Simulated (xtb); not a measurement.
xtb input:

```bash
xtb mol.xyz --gfn 2 --ohess tight --chrg 0 --uhf 0
```
mol.xyz:
```
3

Be    -0.00136849     0.02803608    -1.40863253
O     -0.00792872    -0.01296403    -0.03465780
Be     0.02693266    -0.01845158     1.45522748
```

**Question.** What final total energy does it print?

**Answer.** -5.37551 Eh (GFN2-xTB).
